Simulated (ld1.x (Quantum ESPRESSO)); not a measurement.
**radon, TM: configuration errors across variants**

ld1.x (Quantum ESPRESSO) 7.5 input, shortened:

```
&input
   title='Rn', zed=86., rel=1, dft='PZ', iswitch=3,
   config='[Xe] 4f14 5d10 6s2 6p5.5 6d-2'
 /
 &inputp
   pseudotype=2, tm=.true., lloc=0,
   nlcc=.true.
 /
3
6P  2  1   5.50   0.00  2.05  2.05  0.0
6D  3  2  -2.00   0.40  2.00  2.00  0.0
6S  1  0   2.00   0.00  1.30  1.30  0.0
 &test
   configts(1)='6s2 6p5.5'
 /
```

All-electron excitation energies from the reference (eV): (1) 6s2 6p6 -4.940; (2) 6s2 6p5 7.006; (3) 6s2 6p4 27.622; (4) 6s2 6p2 97.565; (5) 6s2 6p3 57.616; (6) 6s1 6p6 22.093; (7) 6s2 6p5.5 spin -0.029; (8) 6s2 6p5 spin 6.881.

Spin tests fill each open shell by Hund’s rule, majority spin first.

The default core radius of the base comes out at 1.47 bohr.

3 further variants failed, have other tests or too few solved ones, and are left out.

A true bound ghost makes a file unfit for plane-wave use even where its test errors are small: the radial tests pick states by their node count and pass the ghost by.

Errors AE − PS in meV (a dash: test not solved or not reliable):

| change | (1) | (2) | (3) | (4) | (5) | (6) | (7) | (8) | bound ghosts |
| --- | --- | --- | --- | --- | --- | --- | --- | --- | --- |
| base | +2.4 | -4.0 | -22 | -142 | -62 | -49 | +0.4 | -2.4 | d |
| wave 6d channel at 0.4 Ry: rc 2.00 bohr becomes 6d channel at -0.05 Ry: rc 2.00 bohr | +2.4 | -4.0 | -22 | -142 | -62 | -49 | +0.4 | -2.4 | d |
| wave 6s (bound): rc 1.30 bohr becomes 6s (bound): rc 1.82 bohr | +2.4 | -3.9 | -22 | -162 | -66 | -28 | +0.3 | -2.5 | d |
| core correction none | +3.6 | -2.0 | +5.2 | +157 | +46 | -0.4 | +6.1 | +25 | d |
| wave 6d channel at 0.4 Ry: rc 2.00 bohr becomes 6d channel at 0.4 Ry: rc 1.86 bohr | +2.4 | -4.0 | -22 | -142 | -62 | -49 | +0.4 | -2.4 | d |

Problem. Give the same row for: wave 6p (bound): rc 2.05 bohr becomes 6p (bound): rc 3.08 bohr.

Solution. +2.3, -4.5, -32, -317, -118, -9.4, -0.7, -7.9; bound ghosts: d.

Timing: 6 timed runs behind this took 1.9 to 2.7 s of wall time each (median 2 s), on one thread (processor not recorded).
